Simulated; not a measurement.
B₃C. Charge 0, multiplicity 2. Geometry r2SCAN-D4/def2-TZVP.

```xyz
4

B    -0.264   -0.752    0.436
B     0.241    0.820   -0.308
B     0.202   -0.606   -1.142
C    -0.179    0.538    1.014
```

At HF/STO-3G, HF/6-31G, r2SCAN-D4/def2-TZVP the charge 0 doublet is spin-contaminated (final ⟨S²⟩ up to 1.86, 0.75 for a pure state). The structure comes from a short search, and lower isomers may exist.

Estimate the α-spin orbital energies around the gap (eV) with HF/STO-3G, HF/6-31G, PBE-D4/def2-TZVP, PBE-D4/def2-TZVPD, r2SCAN-D4/def2-TZVP.


```tsv
orbital	HF/STO-3G	HF/6-31G	PBE-D4/def2-TZVP	PBE-D4/def2-TZVPD	r2SCAN-D4/def2-TZVP
HOMO−5	-16.26	-19.02	-12.93	-12.94	-13.45
HOMO−4	-13.52	-15.80	-10.32	-10.33	-10.79
HOMO−3	-9.40	-11.61	-8.46	-8.46	-8.58
HOMO−2	-8.84	-11.45	-7.78	-7.78	-7.99
HOMO−1	-8.20	-10.77	-7.54	-7.55	-7.75
HOMO	-7.02	-9.23	-5.62	-5.62	-6.00
LUMO	6.03	1.43	-4.62	-4.63	-4.24
LUMO+1	7.08	2.40	-3.89	-3.90	-3.64
LUMO+2	7.26	2.61	-2.02	-2.03	-1.72
LUMO+3	7.37	2.84	-1.65	-1.68	-1.49
LUMO+4	14.21	8.10	1.24	0.17	1.87
LUMO+5	19.53	8.57	1.43	0.65	2.36
β HOMO	-8.20	-10.86	-7.29	-7.29	-7.45
β LUMO	5.92	1.42	-4.24	-4.25	-3.68
```

Run times: 5 timed runs behind this (inputs of 4 atoms) needed 0.05 to 1.6 s of wall time each (median 0.9 s), on 4 threads of Arm Neoverse V2. For example: PBE-D4/def2-TZVP single point, 0.9 s; r2SCAN-D4/def2-TZVP single point, 1.6 s. Each time covers all that its run computed. The hosts were shared, so the times are rough. The program was a development build.
